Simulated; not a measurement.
CHBN, SMILES `[BH-]C#N` (excited singlet) (charge -1, multiplicity 1). This singlet is an excited state, 0.14 eV above the relaxed triplet at the level frozen-core fic-MRCISD+Q@CASSCF(2e,2o)/aug-cc-pVTZ.

Cartesian coordinates (Å):
```xyz
4

B     -0.7955     0.5885    -0.2550
C      0.5936     0.0113    -0.5421
N      1.6898    -0.3044    -0.8088
H     -1.4878    -0.2954     0.2243
```
Charge -1, spin multiplicity 1.

The restricted HF start is unstable towards unrestricted orbitals.

### Question
Give the natural occupations of the active orbitals, the CASSCF energy and the corrected energy for frozen-core SC-NEVPT2@CASSCF(2e,2o)/aug-cc-pVTZ // PBE0-D3(BJ)/def2-TZVPD.

### Answer

```yaml
natural_occupations: 1.93, 0.07
CASSCF energy: -117.5733 Ha
corrected_energy: -117.9905 Ha
```
